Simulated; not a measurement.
The gradient vanishes at this geometry of Ge3H7 (charge +1), reached from a start meant as [Ge3H7]+.

```xyz
10

Ge     1.2893     0.7473    -0.0433
Ge    -0.7192     0.2839    -1.3511
Ge    -0.8975    -0.9051     0.7735
H      2.5752    -0.0723    -0.2487
H      1.3935     2.0153     0.8221
H     -1.6691     1.4776    -1.4813
H     -0.4834    -0.6262    -2.5594
H     -1.6573    -0.2914     1.9625
H      0.6788    -0.2713     1.2685
H     -0.4799    -2.3813     0.8914
```
Charge +1, spin multiplicity 1.

Is this stationary point a minimum or a saddle point for PBE/def2-TZVP, restricted? Give the evidence from the Hessian.

Minimum. Harmonic wavenumbers (cm⁻¹): 168, 210, 229, 277, 297, 336, 343, 478, 535, 557, 586, 618 (the lowest ones). The intended structure (bonds 2 Ge–Ge, 7 Ge–H) lies 8.84 kcal/mol higher at this level.
